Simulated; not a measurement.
Values are calculated unless marked as measured or tabulated.
All-electron atom: Bh IX in [Rn] 5f13 (the NIST ground configuration). Code: a radial shooting solver on a logarithmic mesh with Libxc functionals. Model: scalar-relativistic Kohn-Sham, r2SCAN, spin-polarised, spherical densities, finite nucleus; open shells are filled with parallel spins first (spin-orbit coupling, left out, can overturn this in heavy ions); meta-GGA in the generalised Kohn-Sham scheme; Fermi nuclear charge, rms radius 5.97 fm (estimated from 0.836 A^(1/3) + 0.57 fm).

Normalised radial functions P(r) = r R(r), r in bohr:

r	5f down
0.001523	0.0000
0.002365	0.0000
0.003672	0.0000
0.005701	0.0001
0.008852	0.0003
0.01374	0.0013
0.02134	0.0058
0.03314	0.0241
0.05145	0.0864
0.07989	0.2523
0.124	0.5371
0.1926	0.6852
0.2991	0.1853
0.4643	-0.8266
0.721	-1.2304
1.128	-0.7436
1.752	-0.2107
2.721	-0.0203
4.224	-0.0004

5f down: eigenvalue -146.09 eV, 1 radial node at r = 0.326 bohr, <r> = 0.801 bohr, 90 % of the charge inside 1.22 bohr.

The calculation behind this needed 0.3 s (wall time) on one thread (processor not recorded).
